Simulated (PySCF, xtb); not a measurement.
Ga(H)2(OH)(PH3) (GaH₆OP), SMILES P.[OH][GaH2] (of its parts, which are bonded in the computed structure), neutral, multiplicity 1.

GFN2-xTB run with xtb 6.7.1 at its own geometry gives an orbital gap of 4.49 eV and a dipole moment of 3.37 D.

Geometry: B3LYP-D3(BJ)/def2-SVP. The structure was generated by enumeration; whether it is a known compound was not checked.

Q: What does PBE/def2-TZVPD (PySCF) give? (Estimate from the structure and the level; the computed values follow.)

A: gap 5.22 eV (levels -6.35 and -1.12 eV), dipole 3.24 D.
